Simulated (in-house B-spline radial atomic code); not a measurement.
Rn. Computed with a B-spline radial atomic code. Model: non-relativistic spherical atom: semilocal Troullier-Martins pseudo-atom, one channel per l, against all electrons, high spin, G0W0 and RPA with empty states to l = 8, local potential for every l without a channel, a model core (radius 0 = none) keeps its share of the functional.

The core holds an angular momentum without a channel of its own, so the local potential lets valence electrons into it.

Without relativity these are model numbers for so heavy an element.

What the tables leave out is listed at the end.

The pseudopotential gives back the lowest level of each angular momentum of its own functional in the configuration it was made in; a second state of the same l is only approximately right. Exact exchange, RPA and GW see the smooth pseudo-orbitals and miss the exchange with the core, for which the functional's share stands in. The column with an uncorrelated core keeps all orbitals and exact exchange, and so separates missing core correlation from pseudisation. Only the three outermost levels and the lowest empty one were computed. RPA here is direct RPA, with no exchange kernel, and its energies carry an (l + 1/2)⁻⁴ tail. A hybrid on a potential with a model core restores only its own semilocal share of the core's exchange.

Command:
```bash
python run_psgw.py task.json out
```
Settings (lengths in bohr, energies in hartree):
```
Z                      86
electrons              86
configuration          [Xe] 4f14 5d10 6s2 6p6
generated_in           [Xe] 4f14 5d10 6s2 6p6
functional             pbe,pbe
core_shells            12
radius_factor          0.8
core_correction        True
```

Run time, properties included: 50 s on 1 thread of Arm Neoverse N1 (shared host).

Given: made with PBE; model core radius 0.795 bohr; local radius 0.888 bohr; mean-field start PBE.

Valence shells of the generating configuration: 5d, 6s, 6p.

Channel: s 1.5, p 1.695, d 0.745 (radii in bohr).

Computed: largest level miss in the spin-unpolarised generating configuration 0.001 eV; valence RPA correlation energy all-electron orbitals -1.0048 hartree; valence RPA correlation energy pseudo -1.5697 hartree; pseudo-atom RPA polarisability 31.432 bohr³.

| level | occupied | mean-field all-electron (eV) | mean-field pseudo minus all (eV) | G0W0 all-electron (eV) | G0W0 uncorrelated core minus all (eV) | G0W0 pseudo minus all (eV) | exchange self-energy all-electron (eV) | exchange self-energy pseudo (eV) |
| --- | --- | --- | --- | --- | --- | --- | --- | --- |
| 6p | 1 | -7.8301 | 0 | -11.677 | 0.051 | -0.303 | -17.571 | -16.558 |

(1) What is the all-electron RPA polarisability, core included?

Given: mean-field start PBE0.

Computed: valence RPA correlation energy all-electron orbitals -0.95032 hartree; all-electron RPA polarisability, core included 27.521 bohr³; pseudo-atom RPA polarisability 26.508 bohr³.

| level | occupied | mean-field all-electron (eV) | mean-field pseudo minus all (eV) | G0W0 all-electron (eV) | G0W0 uncorrelated core minus all (eV) | G0W0 pseudo minus all (eV) | exchange self-energy all-electron (eV) | exchange self-energy pseudo (eV) |
| --- | --- | --- | --- | --- | --- | --- | --- | --- |
| 6p | 1 | -9.0281 | -0.124 | -11.891 | 0.054 | -0.382 | -17.576 | -16.864 |

(2) What is the valence RPA correlation energy pseudo?

## Answers

(1) 31.361 bohr³.

(2) -1.4636 hartree.

Among the listed levels the largest G0W0 shift of the pseudo-atom is -0.38 eV, for 6p on the PBE0 start, while leaving the core uncorrelated moves that level by +0.05 eV. So pseudisation and the lost core exchange, not the missing core correlation, make the error. Not in the tables (levels of low weight, unsolved or above zero; the highest and the empty levels are kept at any weight): on PBE the G0W0 levels 6s (pseudo minus all -0.04 eV, weights 0.10 and 0.08), 5d (pseudo minus all +3.88 eV, weights -0.01 and -0.09); on PBE0 the G0W0 levels 6s (pseudo minus all -0.28 eV, weights 0.24 and 0.23), 5d (pseudo minus all +4.89 eV, weights 0.61 and 0.70); no Hartree-Fock pseudo-atom is run with a model core.
